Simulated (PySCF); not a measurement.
Record of a relaxation.

Pt(PH3)2(C2H4), C2H10P2Pt (singlet state).
Bonds: Pt1–P2, Pt1–P6, Pt1–C10, Pt1–C11, C10–C11. Hydrogens: H3, H4, H5 on P2; H7, H8, H9 on P6; H12, H13 on C10; H14, H15 on C11.

Method: PBE0-D3(BJ)/def2-SVP geometry optimisation, gas phase, def2 core potentials past Kr (PySCF 2.14.0); density fitting, grid level 1; the optimiser is geomeTRIC in internal coordinates, started from a GFN2-xTB structure with every atom displaced at random (about 0.03 Å). 6 of its 8 geometries are shown. The frame can shift and turn from step to step; on so coarse a grid that alone can change the energy by a few meV, and forces under 0.02 eV/Å are noise.

Step 0: E = -24045.7939 eV, largest atomic force 3.127 eV/Å
```
atom  x, y, z in Å  |  force x, y, z in eV/Å
Pt1     0.049   -0.146   -0.038   -0.681   1.556  -0.216
P2      2.264    0.186   -0.090    0.266  -1.321  -0.490
H3      2.902    1.044   -0.968    0.317   0.732  -0.708
H4      3.286   -0.833   -0.261   -0.581   0.064  -0.058
H5      2.904    0.669    1.018    0.457   0.648   1.248
P6     -0.912    2.071   -0.274    1.849  -1.911   0.236
H7     -0.255    3.186   -0.772    0.453   0.639  -0.516
H8     -1.252    2.703    0.887   -0.301   0.486   1.388
H9     -2.105    2.325   -0.857   -1.558   0.152  -0.996
C10    -1.644   -1.374    0.182   -1.965   0.360  -2.405
C11    -0.456   -2.100    0.274    0.540  -0.990  -0.208
H12    -2.204   -1.188    1.071   -0.628   0.304   0.859
H13    -2.318   -1.417   -0.783    1.346   0.021   1.767
H14    -0.170   -2.712   -0.564    0.316  -0.519  -0.558
H15    -0.121   -2.490    1.221    0.172  -0.225   0.657
```

Step 1: E = -24046.2652 eV, largest atomic force 0.789 eV/Å
```
atom  x, y, z in Å  |  force x, y, z in eV/Å
Pt1     0.024   -0.126   -0.040   -0.614   0.495  -0.023
P2      2.266    0.225   -0.094    0.485  -0.037   0.031
H3      2.896    1.127   -1.007   -0.106  -0.004   0.026
H4      3.222   -0.818   -0.292   -0.106  -0.029  -0.018
H5      2.907    0.744    1.073   -0.101   0.008  -0.047
P6     -0.858    2.047   -0.259    0.179  -0.239   0.193
H7     -0.162    3.168   -0.805   -0.035  -0.048  -0.029
H8     -1.212    2.686    0.966   -0.002  -0.030  -0.074
H9     -2.094    2.293   -0.925    0.059  -0.042  -0.009
C10    -1.681   -1.382    0.184    0.068   0.116  -0.075
C11    -0.478   -2.145    0.251    0.191  -0.263   0.191
H12    -2.272   -1.162    1.082    0.179  -0.078   0.067
H13    -2.297   -1.423   -0.715   -0.038   0.018  -0.229
H14    -0.152   -2.768   -0.593   -0.168   0.059  -0.011
H15    -0.143   -2.542    1.218    0.009   0.075   0.007
```

Step 3: E = -24046.3042 eV, largest atomic force 0.075 eV/Å
```
atom  x, y, z in Å  |  force x, y, z in eV/Å
Pt1    -0.002   -0.075   -0.032   -0.035  -0.021   0.054
P2      2.271    0.209   -0.088    0.038   0.046  -0.010
H3      2.896    1.113   -0.998    0.004  -0.016   0.004
H4      3.167   -0.874   -0.316    0.004  -0.007  -0.001
H5      2.915    0.704    1.082    0.002  -0.022  -0.018
P6     -0.862    2.038   -0.233   -0.009   0.074   0.002
H7     -0.180    3.153   -0.805   -0.002   0.004   0.007
H8     -1.245    2.693    0.971   -0.009   0.022  -0.024
H9     -2.087    2.248   -0.930    0.013  -0.007   0.014
C10    -1.666   -1.359    0.178    0.032  -0.059  -0.019
C11    -0.456   -2.119    0.246   -0.028  -0.021  -0.028
H12    -2.236   -1.167    1.095   -0.001  -0.011  -0.019
H13    -2.281   -1.398   -0.730    0.009  -0.004   0.027
H14    -0.152   -2.735   -0.608   -0.018   0.007   0.003
H15    -0.114   -2.506    1.213    0.000   0.015   0.009
```

Step 4: E = -24046.3062 eV, largest atomic force 0.057 eV/Å
```
atom  x, y, z in Å  |  force x, y, z in eV/Å
Pt1    -0.010   -0.071   -0.026    0.005  -0.027   0.050
P2      2.268    0.208   -0.089   -0.035   0.002  -0.021
H3      2.894    1.111   -0.997    0.017   0.002  -0.006
H4      3.155   -0.880   -0.326   -0.003   0.000  -0.002
H5      2.920    0.690    1.081    0.020  -0.003   0.008
P6     -0.862    2.051   -0.227    0.004   0.000  -0.003
H7     -0.175    3.161   -0.801    0.011   0.001   0.001
H8     -1.251    2.716    0.969   -0.007   0.018   0.006
H9     -2.081    2.260   -0.931   -0.011   0.001  -0.003
C10    -1.666   -1.369    0.179    0.018  -0.026  -0.030
C11    -0.453   -2.121    0.244   -0.018   0.031  -0.018
H12    -2.236   -1.183    1.097   -0.012  -0.005   0.003
H13    -2.281   -1.410   -0.728   -0.002   0.002   0.013
H14    -0.148   -2.733   -0.612    0.001  -0.001  -0.008
H15    -0.108   -2.507    1.210    0.012   0.005   0.011
```

Step 6: E = -24046.3077 eV, largest atomic force 0.038 eV/Å
```
atom  x, y, z in Å  |  force x, y, z in eV/Å
Pt1    -0.025   -0.060   -0.008    0.032   0.005   0.021
P2      2.257    0.204   -0.092   -0.031  -0.009  -0.005
H3      2.890    1.108   -0.995    0.001   0.006   0.000
H4      3.117   -0.898   -0.362   -0.004  -0.001  -0.005
H5      2.941    0.648    1.075    0.007   0.003   0.002
P6     -0.865    2.069   -0.206   -0.010  -0.014  -0.009
H7     -0.159    3.167   -0.783    0.005  -0.004   0.001
H8     -1.266    2.756    0.975    0.004  -0.005   0.008
H9     -2.073    2.282   -0.928   -0.003   0.005  -0.001
C10    -1.666   -1.381    0.182   -0.017   0.012  -0.004
C11    -0.443   -2.117    0.236    0.015   0.013   0.003
H12    -2.239   -1.217    1.102   -0.001   0.000   0.004
H13    -2.282   -1.419   -0.723   -0.001   0.002  -0.004
H14    -0.130   -2.715   -0.627    0.002  -0.003  -0.003
H15    -0.088   -2.504    1.199    0.000  -0.009  -0.006
```

Step 7: E = -24046.3080 eV, largest atomic force under 0.02 eV/Å
```
atom  x, y, z in Å  |  force x, y, z in eV/Å
Pt1    -0.027   -0.058   -0.001    0.013   0.011   0.006
P2      2.253    0.203   -0.095   -0.002  -0.004   0.002
H3      2.886    1.111   -0.995   -0.006   0.003   0.001
H4      3.104   -0.903   -0.381   -0.002   0.000  -0.005
H5      2.950    0.634    1.070   -0.001  -0.001  -0.003
P6     -0.866    2.072   -0.196   -0.009  -0.004  -0.008
H7     -0.153    3.166   -0.772    0.000  -0.002   0.002
H8     -1.269    2.762    0.982    0.005  -0.007   0.004
H9     -2.071    2.290   -0.924    0.003   0.003   0.003
C10    -1.666   -1.382    0.183   -0.012   0.010   0.006
C11    -0.441   -2.115    0.233    0.011   0.000   0.003
H12    -2.240   -1.225    1.104    0.004   0.001   0.001
H13    -2.283   -1.416   -0.722    0.001   0.000  -0.005
H14    -0.127   -2.708   -0.634   -0.001  -0.001   0.000
H15    -0.084   -2.506    1.193   -0.004  -0.009  -0.006
```

Task: Summarise the path.

Result: The energy falls by 0.5141 eV from step 0 to step 7; nine tenths of that is first reached at step 1. It falls at every step. The largest force goes from 3.127 to under 0.02 eV/Å. Among the bonds Pt1–P6 changes most, from 2.427 to 2.298 Å; the atoms move by 0.091 Å rms after alignment.

Task: Follow the three bonds and two angles with the largest change from start to end.

Result: 
```json
{"step": "0", "E above end (eV)": "0.5141", "largest force (eV/Å)": "3.127", "Pt1–P6 (Å)": "2.427", "C10–H13 (Å)": "1.177", "P6–H9 (Å)": "1.351", "Pt1–P2–H4 (°)": "126.5", "H4–P2–H5 (°)": "90.8"}
{"step": "1", "E above end (eV)": "0.0428", "largest force (eV/Å)": "0.789", "Pt1–P6 (Å)": "2.355", "C10–H13 (Å)": "1.091", "P6–H9 (Å)": "1.425", "Pt1–P2–H4 (°)": "123.5", "H4–P2–H5 (°)": "94.5"}
{"step": "2", "E above end (eV)": "0.0118", "largest force (eV/Å)": "0.345", "Pt1–P6 (Å)": "2.311", "C10–H13 (Å)": "1.094", "P6–H9 (Å)": "1.427", "Pt1–P2–H4 (°)": "122.7", "H4–P2–H5 (°)": "95.8"}
{"step": "3", "E above end (eV)": "0.0038", "largest force (eV/Å)": "0.075", "Pt1–P6 (Å)": "2.290", "C10–H13 (Å)": "1.097", "P6–H9 (Å)": "1.425", "Pt1–P2–H4 (°)": "122.2", "H4–P2–H5 (°)": "96.4"}
{"step": "4", "E above end (eV)": "0.0018", "largest force (eV/Å)": "0.057", "Pt1–P6 (Å)": "2.295", "C10–H13 (Å)": "1.096", "P6–H9 (Å)": "1.423", "Pt1–P2–H4 (°)": "122.0", "H4–P2–H5 (°)": "96.3"}
{"step": "5", "E above end (eV)": "0.0008", "largest force (eV/Å)": "0.056", "Pt1–P6 (Å)": "2.297", "C10–H13 (Å)": "1.096", "P6–H9 (Å)": "1.423", "Pt1–P2–H4 (°)": "121.6", "H4–P2–H5 (°)": "96.2"}
{"step": "6", "E above end (eV)": "0.0003", "largest force (eV/Å)": "0.038", "Pt1–P6 (Å)": "2.298", "C10–H13 (Å)": "1.096", "P6–H9 (Å)": "1.424", "Pt1–P2–H4 (°)": "121.2", "H4–P2–H5 (°)": "96.2"}
{"step": "7", "E above end (eV)": "0.0000", "largest force (eV/Å)": "under 0.02", "Pt1–P6 (Å)": "2.298", "C10–H13 (Å)": "1.096", "P6–H9 (Å)": "1.424", "Pt1–P2–H4 (°)": "120.9", "H4–P2–H5 (°)": "96.1"}
```

The cost below is that of the whole optimisation. On one thread, Arm Neoverse V2 (aarch64), on a shared host, this took 93 s wall and 0.55 GiB of memory at its peak.
